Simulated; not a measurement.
Consider the substitution at a C–Si bond: `C=C[Si](O)(O)C=C` + `CCN` → `C=CNCC` + `C=C[SiH](O)O`.

Isolated molecules relaxed with PBE0-D4/def2-TZVP; ΔE leaves out vibrations. CCSD(T)/CBS adds triple-zeta CCSD(T) − MP2 to the extrapolated MP2 energy (def2 sets, frozen cores). Functionals use def2-TZVPP. B3LYP here is the variant with VWN-RPA as its local correlation; programs differ in this. Each species was taken in one conformer, which may not be the lowest.

Task: Is it downhill or uphill in electronic energy at CCSD(T)/CBS, and by how much? (Best estimate.)

Result: The calculation gave: Uphill: ΔE = +0.42 eV.

Task: What do these levels give: r2SCAN-D4, B3LYP-D4, B2PLYP, B3LYP, CCSD/def2-TZVPP, HF/def2-QZVPP? (Estimate.)

Result: Computed: r2SCAN-D4 0.29, B3LYP-D4 0.32, B2PLYP 0.32, B3LYP 0.27, CCSD/def2-TZVPP 0.41, HF/def2-QZVPP 0.34 eV.

Largest T1 diagnostic among the species: 0.012.

From PBE to PBE0 (25 % exact exchange), in def2-TZVPP and without D4, ΔE moves by +0.04 eV. In def2-TZVPP, CCSD(T) changes the Hartree–Fock value by +0.07 eV (the triples alone add −0.00 eV) and MP2 changes it by +0.05 eV.

Wall times of runs on species here: PBE0-D4/def2-TZVP vibrational analysis (2 runs), 47 s to 2.1 min each. They ran on 2 to 4 threads of Arm Neoverse V2 (where recorded). Some shared hosts; development build.
